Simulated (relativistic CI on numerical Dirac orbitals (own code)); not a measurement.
## Forbidden transitions in No LI

Calculated at this level of theory: Dirac-Coulomb-Breit CI, KLI orbitals optimised for each configuration, model QED (radiative potential, 1s self-energy scaled to tabulated hydrogen-like ionisation energies), unscaled Slater integrals (own radial code, finite nucleus).

CI space (outside the closed core [Ar] 3d10): 4s²4p⁶4d¹⁰4f⁶, 4s²4p⁶4d⁹4f⁷, 4s²4p⁶4d¹⁰4f⁵5s, 4s²4p⁵4d¹⁰4f⁷, 4s²4p⁶4d¹⁰4f⁵5p, 4s²4p⁶4d¹⁰4f⁴5s², 4s4p⁶4d¹⁰4f⁷, 4p⁶4d¹⁰4f⁸, 4s²4p⁶4d¹⁰4f⁵6s, 4s²4p⁵4d¹⁰4f⁵5s², 4s²4p⁶4d¹⁰4f⁵7s. Levels of other configurations are missing.

```tsv
λ vac (Å)	Lower	Upper	Type	A (s⁻¹)	log gf
433.55	4s²4p⁶4d¹⁰4f⁶ ⁷F2 [3]	4s²4p⁶4d¹⁰4f⁶ ⁵G2 [22]	M1	9.70e+04	-4.86
456.82	4s²4p⁶4d¹⁰4f⁶ ³H5 [7]	4s²4p⁶4d¹⁰4f⁶ ³H4 [32]	M1	1.10e+05	-4.51
469.93	4s²4p⁶4d¹⁰4f⁶ ⁷F3 [5]	4s²4p⁶4d¹⁰4f⁶ ³G4 [25]	M1	3.67e+04	-4.96
483.34	4s²4p⁶4d¹⁰4f⁶ ³H5 [7]	4s²4p⁶4d¹⁰4f⁶ ⁵I6 [30]	M1	4.55e+04	-4.68
492.23	4s²4p⁶4d¹⁰4f⁶ ³H6 [4]	4s²4p⁶4d¹⁰4f⁶ ³H5 [17]	M1	1.14e+05	-4.34
492.36	4s²4p⁶4d¹⁰4f⁶ ⁵D1 [2]	4s²4p⁶4d¹⁰4f⁶ ⁷F2 [9]	M1	2.72e+05	-4.31
494.55	4s²4p⁶4d¹⁰4f⁶ ⁷F3 [5]	4s²4p⁶4d¹⁰4f⁶ ⁵G2 [22]	M1	1.18e+05	-4.66
502.12	4s²4p⁶4d¹⁰4f⁶ ⁵G4 [6]	4s²4p⁶4d¹⁰4f⁶ ⁵G3 [27]	M1	1.56e+05	-4.39
502.71	4s²4p⁶4d¹⁰4f⁶ ³H5 [7]	4s²4p⁶4d¹⁰4f⁶ ³I6 [28]	M1	5.81e+04	-4.54
503.89	4s²4p⁶4d¹⁰4f⁶ ⁵G4 [6]	4s²4p⁶4d¹⁰4f⁶ ³H5 [26]	M1	7.37e+04	-4.51
532.70	4s²4p⁶4d¹⁰4f⁶ ⁵D1 [2]	4s²4p⁶4d¹⁰4f⁶ ⁷F0 [8]	M1	4.37e+05	-4.73
549.58	4s²4p⁶4d¹⁰4f⁶ ³H6 [4]	4s²4p⁶4d¹⁰4f⁶ ³K7 [14]	M1	1.12e+05	-4.12
554.02	4s²4p⁶4d¹⁰4f⁶ ⁷F2 [3]	4s²4p⁶4d¹⁰4f⁶ ⁷F1 [12]	M1	1.94e+05	-4.57
612.13	4s²4p⁶4d¹⁰4f⁶ ⁷F2 [3]	4s²4p⁶4d¹⁰4f⁶ ⁷F3 [11]	M1	1.03e+05	-4.39
620.05	4s²4p⁶4d¹⁰4f⁶ ³P0 [1]	4s²4p⁶4d¹⁰4f⁶ ⁵D1 [2]	M1	1.59e+05	-4.56
641.62	4s²4p⁶4d¹⁰4f⁶ ⁷F3 [5]	4s²4p⁶4d¹⁰4f⁶ ⁷F4 [13]	M1	4.97e+04	-4.56
650.06	4s²4p⁶4d¹⁰4f⁶ ³H6 [4]	4s²4p⁶4d¹⁰4f⁶ ⁵G6 [10]	M1	1.43e+05	-3.93
724.21	4s²4p⁶4d¹⁰4f⁶ ³H5 [7]	4s²4p⁶4d¹⁰4f⁶ ⁷F5 [15]	M1	8.49e+04	-4.13
737.77	4s²4p⁶4d¹⁰4f⁶ ⁵G4 [6]	4s²4p⁶4d¹⁰4f⁶ ⁷F4 [13]	M1	5.99e+04	-4.36
741.20	4s²4p⁶4d¹⁰4f⁶ ⁷F3 [5]	4s²4p⁶4d¹⁰4f⁶ ⁷F3 [11]	M1	4.43e+04	-4.59
```

Terms are leading LS components. Brackets give the number of a level in order of energy, since labels repeat. The list gives strong lines, with weight on those to low levels, among the lowest 400 of 9909 levels, so that lines to higher ones, which can be the strongest, are missing. Levels whose partners in the same complex of configurations lie outside the list can be far off, and so can their lines. Rates are taken at the computed energies, electric ones in the length gauge.

At this charge energies of transitions that change n are usually good to better than 1 %, and those within a shell (Δn = 0) to a few per cent.

LS names give the leading component of a level, which can be under half, so a name can repeat, a term be missing and a line seem to break the LS rules.

The run behind this took 15 s on one thread (processor not recorded).
